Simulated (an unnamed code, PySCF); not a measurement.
Molecule: C$_{3}$H$_{6}$O$_{2}$, net charge 0, singlet state. 
Coordinates optimised at B3LYP-D3(BJ)/def2-TZVP (unnamed code):
```
C
H 1 1.0935
H 1 1.0935 2 105.43
C 1 1.5070 2 107.32 3 -114.19
O 4 1.2029 1 126.18 2 -123.55
O 4 1.3557 5 122.34 1 -180.00
H 6 0.9700 4 106.89 5 0.00
C 1 1.5211 2 111.58 3 121.31
H 8 1.0897 1 111.03 2 -179.08
H 8 1.0897 9 107.47 1 121.61
H 8 1.0904 9 108.45 10 117.05
```

Dipole moments at this geometry, in debye (magnitudes).

```
level                program  dipole (D)
-------------------  -------  ----------
HF/def2-TZVPD          PySCF        1.84
SVWN5/def2-TZVPD     unnamed        1.62
PBE/def2-TZVPD       unnamed        1.59
revPBE/def2-TZVPD    unnamed        1.58
r2SCAN/def2-TZVPD    unnamed        1.64
B3LYP/def2-TZVPD     unnamed        1.65
PBE0/def2-TZVPD      unnamed        1.65
TPSSh/def2-TZVPD       PySCF        1.62
CCSD(T)/aug-cc-pVDZ  unnamed        1.53
```
